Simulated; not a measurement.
All-electron atom: the sulfur ion S+ in [Ne] 3s2 3p3.

Calculated with a radial shooting solver on a logarithmic mesh with Libxc functionals: non-relativistic Kohn-Sham, PBE, spin-polarised, spherical densities, point nucleus; open shells are filled with parallel spins first.

Energy parts (eV):
part                      energy
total                 -10818.417
kinetic                10805.353
electron-nucleus      -25581.323
Hartree                 4642.302
exchange-correlation    -684.750

Orbitals (lengths in bohr, moments of r in powers of bohr):
| orbital | occ. | eigenvalue (eV) | <r^2> |
|---|---|---|---|
| 1s up | 1 | -2409.287 | 0.01273 |
| 1s down | 1 | -2408.846 | 0.01273 |
| 2s up | 1 | -221.9510 | 0.2754 |
| 2s down | 1 | -221.5153 | 0.2750 |
| 2p up | 3 | -168.1208 | 0.2454 |
| 2p down | 3 | -167.5158 | 0.2450 |
| 3s up | 1 | -28.6953 | 3.083 |
| 3s down | 1 | -25.2577 | 3.153 |
| 3p up | 3 | -17.9208 | 4.117 |
| 3p down | 0 | -14.6583 | 4.441 |

The highest occupied level is 3p up at -17.921 eV. For comparison, the ionisation energy in NIST's Atomic Spectra Database is 23.338 eV (measured). In exact Kohn-Sham theory the highest level is minus the ionisation energy, but local and semilocal functionals leave it too shallow, through self-interaction and a potential that decays too fast; potentials with the right tail come closer. Virial ratio -V/T = 2.00121. Summed over all electrons, <r^2> = 20.63 bohr^2, which gives a Langevin (diamagnetic) susceptibility term of -16.3 x 10^-6 cm^3/mol. Spin moment in Bohr magnetons: 3. The spin density at the nucleus is -0.2764 e/bohr^3 (1s -0.2864, 2s 0.1364, 3s -0.1264), a Fermi contact field of -14.5 T. The electron density at the nucleus is 2676 e/bohr^3.

Run time: the calculation behind this needed 0.11 s on one thread (processor not recorded).
